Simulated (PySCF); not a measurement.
C$_{2}$H$_{7}$FO$_{2}$Si (SMILES CC[Si](O)(O)F), singlet, at a GFN2-xTB geometry.

PySCF was given this input:
```python
from pyscf import gto, scf, mcscf
import numpy

mol = gto.M(
    atom='''
C    -2.00314931   -0.94258722    0.96898920
C    -1.27941501   -0.74899404   -0.36213037
Si    0.35001488    0.18819813   -0.19041684
O     0.05337587    1.61366252    0.49169274
O     1.19159618    0.43425021   -1.55673258
F     1.34302856   -0.65957489    0.77333533
H    -2.23121930    0.02073112    1.41652236
H    -1.37959179   -1.50016669    1.66307714
H    -2.93394027   -1.48836576    0.82522620
H    -1.93922566   -0.21775685   -1.04881525
H    -1.09545473   -1.72910009   -0.80762169
H     0.73607178    2.27780426    0.55701092
H     1.59150418   -0.29556029   -2.02041619
''',
    basis='sto-3g',
    verbose=4,
)

mf = scf.RHF(mol)
mf.kernel()
mc = mcscf.CASSCF(mf, 5, 6)
mc.fix_spin_(ss=0.0)
mc.kernel()
occ = numpy.linalg.eigvalsh(mc.fcisolver.make_rdm1(mc.ci, mc.ncas, mc.nelecas))[::-1]
ss = mc.fcisolver.spin_square(mc.ci, mc.ncas, mc.nelecas)[0]
print('natural occupations', occ.round(4), ' <S^2>', round(ss, 4))
```

Q: What does this run give for the SCF-reference HOMO energy, nuclear repulsion energy, SCF-reference Mulliken (on the basis functions themselves) charges in atom order, SCF-reference dipole moment, natural occupations of the active orbitals?

A: 
```yaml
SCF-reference HOMO energy: -9.27 eV
nuclear_repulsion_energy: 338.9603 Eh
SCF-reference Mulliken (on the basis functions themselves) charges in atom order: C1 -0.18, C2 -0.31, Si3 1.27, O4 -0.54, O5 -0.54, F6 -0.36, H7 0.06, H8 0.06, H9 0.06, H10 0.05, H11 0.05, H12 0.19, H13 0.18
SCF-reference dipole moment: 1.14 D
natural_occupations_of_the_active_orbitals: 2.00, 1.99, 1.98, 0.03, 0.01
```
